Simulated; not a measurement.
Reaction (formal exchange of groups at the Si–F bond): `F[SiH]1[SiH2]S1` + `C#CCC[SiH3]` → `[SiH3][SiH]1[SiH2]S1` + `C#CCCF`

Calculated with an electronic-structure code (gas phase, PBE0-D4/def2-TZVP geometries, no zero-point term in ΔE). CBS: MP2 limit from def2 TZ/QZ plus the TZ coupled-cluster correction, frozen cores. DFT in def2-TZVPP. B3LYP here is the variant with VWN-RPA as its local correlation; programs differ in this. One conformer a species, not always the lowest.

`F[SiH]1[SiH2]S1`:

Cartesian coordinates in Å:
```
F 2.163 0.717 0.631
Si 1.078 -0.184 -0.113
Si -1.110 0.024 0.303
S -0.181 0.807 -1.500
H 1.788 -1.380 -0.607
H -1.632 1.064 1.219
H -2.106 -1.049 0.068
```

`C#CCC[SiH3]`:

Cartesian coordinates in Å:
```
C -1.233 1.308 2.595
C -0.693 0.580 1.808
C -0.044 -0.278 0.830
C -0.036 0.328 -0.579
Si 0.798 -0.767 -1.857
H -1.712 1.948 3.297
H 0.982 -0.477 1.159
H -0.552 -1.249 0.819
H -1.063 0.527 -0.900
H 0.471 1.297 -0.560
H 0.771 -0.116 -3.193
H 2.214 -1.022 -1.473
H 0.099 -2.079 -1.947
```

`[SiH3][SiH]1[SiH2]S1`:

Z-matrix (Å, degrees):
```
Si
Si 1 2.327
H 1 1.487 2 110.7
H 1 1.488 2 110.2 3 -120.5
H 1 1.485 2 108.0 3 119.9
Si 2 2.251 1 121.3 3 -135.5
S 2 2.167 1 113.7 3 -69.6
H 2 1.486 1 115.9 3 65.1
H 6 1.482 2 122.1 1 -157.8
H 6 1.482 2 122.0 1 -2.3
```

`C#CCCF`:

```xyz
10

C     1.838    0.700   -1.180
C     1.079    0.327   -0.329
C     0.148   -0.135    0.685
C    -1.250   -0.383    0.153
F    -1.829    0.802   -0.245
H     2.511    1.037   -1.933
H     0.515   -1.071    1.122
H     0.093    0.594    1.500
H    -1.877   -0.817    0.937
H    -1.228   -1.054   -0.710
```

CCSD(T)/CBS gives +1.96 eV.

Q: Another level gave +1.86 eV. Which?
A. PBE-D4/def2-TZVPP
B. B2PLYP/def2-TZVPP
C. B3LYP-D4/def2-TZVPP
D. SCS-MP2/def2-TZVPP

A: C. B3LYP-D4 1.86, B2PLYP 1.95, PBE-D4 1.70, SCS-MP2/def2-TZVPP 2.02 eV.

Largest T1 diagnostic among the species: 0.014.

From PBE to PBE0 (25 % exact exchange), in def2-TZVPP and without D4, ΔE moves by +0.06 eV.

CCSD(T)/CBS has its own doubt, a few kJ/mol and more with outer-core shells, so smaller differences from it don't rank the levels.

Wall times of runs on species here (7 to 13 atoms): PBE-D4/def2-TZVPP single point (4 runs), 2.3 to 4.9 s each; PBE0-D4/def2-TZVPP single point (4 runs), 2.1 to 7.5 s each; B3LYP-D4/def2-TZVPP single point (4 runs), 3.2 to 11 s each; PBE0-D4/def2-TZVP relaxation (4 runs), 17 to 49 s each; PBE0-D4/def2-TZVP vibrational analysis (3 runs), 83 s to 4 min each; CCSD(T)/def2-TZVPP single point (4 runs), 45 s to 9.3 min each. They ran on 2 to 4 threads of Arm Neoverse V1 or Arm Neoverse V2 (where recorded). Some hosts were shared, so the times are rough. The program was a development build.
